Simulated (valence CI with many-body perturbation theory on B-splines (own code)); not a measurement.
## Rf99+: magnetic and hyperfine properties of the levels

Computed by configuration interaction combined with many-body perturbation theory (CI+MBPT): three valence electrons over a frozen Dirac-Fock core [He], a basis of 11 s, 11 p, 10 d, 8 f, 5 g, 2 h functions for each j, with the one-electron correlation potential Σ1, the two-electron term Σ2, the three-electron term Σ3, Breit, model QED; selected CI, second order for the rest, scaled by the run's own slope (own B-spline code, finite nucleus).

No measured spectrum was set against this ion. As an estimate, large intervals hold to a few tenths of a per cent, small ones and those within an open d or f shell to about a per cent.

A/g_I is the dipole constant over the nuclear g factor μ/I (μ in nuclear magnetons, uniformly magnetised nucleus), B/Q the quadrupole constant per barn. Both hold the static response of the core; the bare values leave it out. Large factors of s and p1/2 electrons are usually good to 5 to 10 %; those of open d and f shells near neutrality can be off by tens of per cent, and small factors of p3/2, d and f electrons come from cancelling terms and can be off by a factor of two or in sign, in half-filled shells by more. B is blank for J = 1/2, where it vanishes, and for nearly pure S terms. Energies count from the lowest level.

Levels are named by their leading jj configuration (3d3/2^4 stands for four electrons in 3d with j = 3/2), which in mixed levels can hold well under half, so a name can repeat and another be missing. Letters in brackets count levels of one name in rising energy.

```tsv
Level	E (× 10³ cm⁻¹)	g	A/g_I (MHz)	A/g_I bare	B/Q (MHz/b)	B/Q bare
(2s^2 2p1/2) J=1/2	0.00	0.550	5.78e+07	5.76e+07		
(2s 2p1/2^2) J=1/2	4015.1	1.911	1.52e+08	1.51e+08		
(2s^2 2p3/2) J=3/2	61502	1.259	2650000	2700000	5710000	5710000
(2s 2p1/2 2p3/2) J=3/2 [a]	64269	1.571	3.23e+07	3.21e+07	4430000	4440000
(2s 2p1/2 2p3/2) J=5/2	64589	1.247	4.37e+07	4.34e+07	5370000	5380000
(2s 2p1/2 2p3/2) J=3/2 [b]	65651	0.936	219000	433000	2630000	2630000
(2s 2p1/2 2p3/2) J=1/2	65682	1.275	-6.58e+07	-6.51e+07		
(2p1/2^2 2p3/2) J=3/2	69708	1.263	2500000	2620000	5600000	5600000
(2s 2p3/2^2) J=5/2	125970	1.381	3.28e+07	3.25e+07	315000	316000
(2s 2p3/2^2) J=1/2	127430	1.879	1.53e+08	1.52e+08		
(2s 2p3/2^2) J=3/2	127450	1.133	-2.76e+07	-2.72e+07	-260000	-260000
(2p1/2 2p3/2^2) J=3/2	130490	1.401	-8610000	-8420000	128000	129000
(2p1/2 2p3/2^2) J=5/2	130620	1.117	1.36e+07	1.37e+07	-9160	-9170
(2p1/2 2p3/2^2) J=1/2	131450	0.550	5.82e+07	5.80e+07		
(2p3/2^3) J=3/2	192700	1.255	2540000	2660000	-5760000	-5770000
(2s^2 3s) J=1/2	201650	1.954	4.51e+07	4.48e+07		
(2s^2 3p1/2) J=1/2	202880	0.626	1.80e+07	1.79e+07		
(2s 2p1/2 3s) J=1/2 [a]	204260	2.341	9.20e+07	9.11e+07		
(2s 2p1/2 3s) J=3/2	204530	1.468	8.54e+07	8.48e+07	-205000	-206000
(2s 2p1/2 3s) J=1/2 [b]	205050	0.586	7.85e+07	7.81e+07		
(2s 2p1/2 3p1/2) J=1/2 [a]	205270	0.206	-3600000	-3280000		
(2s 2p1/2 3p1/2) J=3/2	205520	1.022	7.65e+07	7.60e+07	-195000	-195000
(2s 2p1/2 3p1/2) J=1/2 [b]	206320	1.839	1.56e+08	1.54e+08		
(2p1/2^2 3s) J=1/2	208910	1.957	4.44e+07	4.41e+07		
(2p1/2^2 3p1/2) J=1/2	209800	0.618	1.83e+07	1.82e+07		
(2s^2 3p3/2) J=3/2	221060	1.301	836000	858000	1890000	1900000
(2s^2 3d3/2) J=3/2	221730	0.767	528000	528000	372000	374000
(2s 2p1/2 3p3/2) J=3/2 [a]	223660	1.376	6520000	6470000	1870000	1870000
(2s 2p1/2 3p3/2) J=5/2	223940	1.270	4.27e+07	4.24e+07	1680000	1680000
(2s 2p1/2 3p3/2) J=3/2 [b]	224030	1.203	2.31e+07	2.30e+07	546000	547000
(2s 2p1/2 3p3/2) J=1/2	224070	1.350	-6.91e+07	-6.86e+07		
(2s 2p1/2 3d3/2) J=3/2 [a]	224220	0.584	-1.07e+07	-1.05e+07	355000	356000
(2s 2p1/2 3d3/2) J=5/2	224510	0.952	4.26e+07	4.23e+07	179000	181000
(2s 2p1/2 3d3/2) J=3/2 [b]	224670	1.076	3.97e+07	3.93e+07	232000	232000
(2s 2p1/2 3d3/2) J=1/2	224720	0.459	-6.98e+07	-6.92e+07		
(2s^2 3d5/2) J=5/2	225800	1.170	285000	284000	375000	376000
(2p1/2^2 3p3/2) J=3/2	228120	1.290	-1460000	-1410000	1780000	1780000
(2s 2p1/2 3d5/2) J=5/2 [a]	228330	1.280	8630000	8520000	363000	365000
(2s 2p1/2 3d5/2) J=7/2	228610	1.185	3.04e+07	3.02e+07	157000	158000
(2p1/2^2 3d3/2) J=3/2	228670	0.766	465000	464000	353000	355000
```

Timing: the run behind this took 70 s (wall time) on one thread of Arm Neoverse V2. The host was shared, so the time is rough.
